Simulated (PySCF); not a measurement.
# How exact exchange moves a shielding

Molecule: `[SiH3][C@@H]1C=C(Cl)C1`, C$_{4}$H$_{7}$ClSi.

Atom-mapped SMILES (the numbers label the heavy atoms): `[SiH3:1][C@@H:2]1[CH:3]=[C:4]([Cl:5])[CH2:6]1`. Each H is labelled by its parent atom. Ha(C6) is cis to Si1 on the ring; Hb(C6) is trans to Si1 on the ring.

GIAO shieldings (ppm, equivalent atoms averaged) in PySCF 2.14 on the PBE0-D3(BJ)/def2-SVP geometry, basis pcSseg-1, gas phase, non-relativistic:

| functional | exact exchange (%) | σ(Si1) | σ(C6) | σ(C2) | σ(Cl5) |
| --- | --- | --- | --- | --- | --- |
| BLYP | 0 | 389.4 | 129.7 | 148.0 | 652.2 |
| BP86 | 0 | 397.9 | 134.1 | 153.2 | 661.8 |
| PBE | 0 | 399.6 | 134.7 | 153.8 | 662.0 |
| B3LYP | 20 | 400.0 | 135.5 | 154.1 | 681.9 |
| mPW1PW91 | 25 | 410.2 | 140.6 | 159.7 | 696.6 |
| BHandHLYP | 50 | 416.1 | 143.0 | 161.6 | 722.1 |
| HF | 100 | 445.3 | 154.5 | 173.1 | 785.3 |

Q: Fit each shielding as a line in the percentage of exact exchange.

A: σ(Si1) = 394.7 + 0.49 x (rms 3.9 ppm); σ(C6) = 132.9 + 0.22 x (rms 1.8 ppm); σ(C2) = 151.7 + 0.21 x (rms 2.1 ppm); σ(Cl5) = 659.3 + 1.27 x (rms 3.9 ppm). The functionals also differ in their semilocal parts, which the line can't hold; Hartree–Fock has no correlation at all.

Q: What does the line predict for PBE0 (25 %), and what does the run give?

A: σ(Si1): 406.9 predicted, 412.4 computed; σ(C6): 138.4 predicted, 141.4 computed; σ(C2): 156.9 predicted, 160.7 computed; σ(Cl5): 691.0 predicted, 698.1 computed ppm.

Time and hardware: 8 timed runs behind this (inputs of 13 atoms) took 11 to 29 s of wall time each (median 21 s), on one thread of Arm Neoverse N1. For example: HF/pcSseg-1 NMR shielding, 11 s; BHandHLYP/pcSseg-1 NMR shielding, 20 s; mPW1PW91/pcSseg-1 NMR shielding, 20 s; B3LYP/pcSseg-1 NMR shielding, 22 s; PBE/pcSseg-1 NMR shielding, 29 s; BP86/pcSseg-1 NMR shielding, 29 s. This isn't a like-for-like benchmark. The hosts were shared with other jobs, which can slow a run.
